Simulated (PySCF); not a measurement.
PySCF input:

```python
from pyscf import gto, scf, dft

mol = gto.M(
    atom='''
    C    -2.01841049   -0.14915554    0.27296694
    C    -0.77198483    0.03139212    0.05420311
    C     0.55209102    0.04112125   -0.07484739
    C     1.76745567    0.06286254   -0.20057397
    H     2.82509178    0.08267773   -0.31049218
    ''',
    basis='def2-tzvpd',
    charge=0,
    spin=1,
    verbose=4,
)

mf = dft.UKS(mol, xc='m06l').density_fit(auxbasis='def2-universal-jkfit')
mf.grids.level = 4
mf.conv_tol = 1e-9
mf.max_cycle = 100
mf.max_memory = 1500
mf.kernel()
if not mf.converged:
    mf = mf.newton()
    mf.kernel(mf.make_rdm1())
for _ in range(2):
    mo, _, stable, _ = mf.stability(return_status=True)
    if stable:
        break
    mf.kernel(mf.make_rdm1(mo, mf.mo_occ))
mf.analyze()
```

Q: Predict the final energy.

A: -152.81092 Eh (M06-L/def2-TZVPD).

It need not be the lowest isomer of its formula.
